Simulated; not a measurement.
The gradient vanishes at this geometry of C2H2F2Si (drawn as FC1=C[Si@@H]1F) (point group Cs).

```xyz
7

F     -1.5826    -1.8050     0.0000
C     -0.7402    -0.7580     0.0000
C      0.6282    -0.7758     0.0000
Si     0.0159     0.9203     0.0000
F      1.2808     1.9524     0.0001
H      1.4086    -1.5450     0.0000
H     -1.0108     2.0110     0.0000
```
Charge 0, spin multiplicity 1.

Question: A frequency calculation with PBE/def2-TZVP, restricted as run follows. What does it show?

Answer: First-order saddle, 299i cm⁻¹. Modes (cm⁻¹): 299i, 246, 257, 326, 550, 576, 711, 824, 885, 949, 1020, 1168 (the lowest ones). The lowest imaginary mode moves mainly H7, H6. Stepping along it and relaxing lowers the energy by 114.2 kJ/mol: the bonds are kept (that point against this one: sorted bond angles differing by up to 30°; C–C–Si–F torsions 104/106° against 0/180°), and the point group is then C1 (minimum).
